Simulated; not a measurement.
The same redistribution along the group Li, Na, K.

Isolated molecules relaxed with PBE0-D4/def2-TZVP; ΔE leaves out vibrations. CCSD(T)/CBS is the MP2 limit (def2-TZVPP, def2-QZVPP) plus CCSD(T) − MP2 in def2-TZVPP, frozen cores. Functionals use def2-TZVPP. For K, Li, Na outer-core shells are correlated without core-valence functions, which leaves a few kJ/mol of doubt a bond. Scalar relativity is left out up to krypton. Each species was taken in one conformer, which may not be the lowest.

| reaction | CCSD/CBS(def2) (eV) | LDA (SPW92) (eV) |
| --- | --- | --- |
| `[Li][S]C` + `[Cl][Zn][Cl]` → `[Li][Cl]` + `C[S][Zn][Cl]` | -0.65 | -0.75 |
| `C[S][Na]` + `[Cl][Zn][Cl]` → `[Na][Cl]` + `C[S][Zn][Cl]` | -0.62 | -0.64 |
| `C[S][K]` + `[Cl][Zn][Cl]` → `[Cl][K]` + `C[S][Zn][Cl]` | -0.71 | -0.77 |

Problem. Give the CCSD(T)/CBS values in the same order. (Estimate.)

Solution. The calculation gave: -0.66, -0.62, -0.72 eV.

Largest T1 diagnostic: 0.013, for `C[S][Zn][Cl]`.

Wall-clock times of runs on species here: PBE0-D4/def2-TZVP vibrational analysis (8 runs), 4.2 to 90 s each. They ran on 2 to 4 threads of various AMD EPYC, Arm Neoverse and Intel Xeon processors (where recorded). Some shared hosts; development build.
